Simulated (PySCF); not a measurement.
Order these species by their calculated properties.

All species are isolated and taken at one optimised geometry (atoms past krypton carry core potentials, spin–orbit coupling is left out); the electronic structure was computed with PySCF and density fitting.

The conformers computed, where there is a choice (atom-mapped SMILES and torsion angles):
- `[F:1][C:2]([F:3])([F:4])[GeH-:5][Cl:6]`: F1–C2–Ge5–Cl6 -165°

The conformers of `O=C1CCCCCCCCCC1` and `N#C[C@]1(F)C[Se]CCO1` aren't listed.

(1) Rank by lowest triplet excitation (Tamm–Dancoff), lowest first (TDA CAM-B3LYP/def2-SVPD at PBE0-D3(BJ)/def2-SVP geometries).
A. `CO[Te]OC` (C2H6O2Te)
B. `O=C1CCCCCCCCCC1` (C11H20O)
C. `C=C[CH2][GeH2][CH2]C=C` (C6H12Ge)
D. `BCB` (CH6B2)

(2) Rank by HOMO energy, lowest first (CAM-B3LYP/def2-SVPD at PBE0-D3(BJ)/def2-SVP geometries).
A. `BCB` (CH6B2)
B. `CO[Te]OC` (C2H6O2Te)
C. `C1CC(CCCCCCCC1)=O` (C11H20O)
D. `[H][Ge]([H])([CH2]C=C)[CH2]C=C` (C6H12Ge)
E. `N#C[C@@]1(C[Se]CCO1)F` (C5H6FNOSe)

(3) Give the two extremes of that set in hartree.

(4) Rank by lowest singlet excitation, lowest first (TDDFT CAM-B3LYP/def2-SVPD at PBE0-D3(BJ)/def2-SVP geometries).
A. `N#C[C@]1(F)C[Se]CCO1` (C5H6FNOSe)
B. `O=C1CCCCCCCCCC1` (C11H20O)
C. `[Te](OC)OC` (C2H6O2Te)
D. `[H][Ge]([H])([CH2]C=C)[CH2]C=C` (C6H12Ge)
E. `BCB` (CH6B2)

(5) By how much do the two ends of that ranking differ?

(6) Rank by static isotropic polarisability, highest first (CAM-B3LYP/def2-SVPD at PBE0-D3(BJ)/def2-SVP geometries).
A. `CO[Te]OC` (C2H6O2Te)
B. `C([CH2][GeH2][CH2]C=C)=C` (C6H12Ge)
C. `O=C1CCCCCCCCCC1` (C11H20O)
D. `[Se]1CCO[C@](C#N)(C1)F` (C5H6FNOSe)
E. `BCB` (CH6B2)

(7) Rank by smallest rotational constant, highest first (PBE0-D3(BJ)/def2-SVP).
A. `BCB` (CH6B2)
B. `[F][Zn]` (ZnF) [radical]
C. `F[Se]F` (SeF2)
D. `CC[BH3-]` ([C2H8B]-)
E. `F[C](F)(F)[GeH-][Cl]` ([CHClF3Ge]-)

(8) By how much do the two ends of that ranking differ?

(9) Rank by HOMO–LUMO gap, highest first (CAM-B3LYP/def2-SVPD at PBE0-D3(BJ)/def2-SVP geometries).
A. `BCB` (CH6B2)
B. `O=C1CCCCCCCCCC1` (C11H20O)
C. `CO[Te]OC` (C2H6O2Te)
D. `N#C[C@]1(F)C[Se]CCO1` (C5H6FNOSe)
E. `[H][Ge]([H])([CH2]C=C)[CH2]C=C` (C6H12Ge)

Results:

(1) A (2.21 eV), B (3.86 eV), C (4.13 eV), D (4.98 eV).

(2) A (-10.48 eV), C (-8.60 eV), E (-8.20 eV), D (-8.04 eV), B (-7.54 eV).

(3) `BCB` (CH6B2): -0.385 Eh; `CO[Te]OC`: -0.277 Eh.

(4) C (2.89 eV), B (4.39 eV), A (4.72 eV), E (5.62 eV), D (6.41 eV).

(5) By 3.52 eV, between `[H][Ge]([H])([CH2]C=C)[CH2]C=C` and `CO[Te]OC`.

(6) C (127.1 au), B (110.2 au), D (89.2 au), A (75.2 au), E (42.8 au).

(7) B (10.960 GHz), A (8.440 GHz), D (7.016 GHz), C (5.082 GHz), E (1.045 GHz).

(8) By 9.915 GHz, between `[F][Zn]` [doublet state] and `F[C](F)(F)[GeH-][Cl]`.

(9) A (9.67 eV), B (9.16 eV), E (8.98 eV), D (8.48 eV), C (6.73 eV).

Wall times: PBE0-D3(BJ)/def2-SVP geometry optimisation (5 runs, 2 to 11 atoms), 2.2 to 34 s each; TDDFT CAM-B3LYP/def2-SVPD (5 runs, 9 to 32 atoms), 36 s to 6.8 min each. They ran on one thread of Arm Neoverse V1 or Intel Xeon Platinum 8488C (where recorded). Each time covers all that its run computed. Some hosts were shared, so the times are rough.
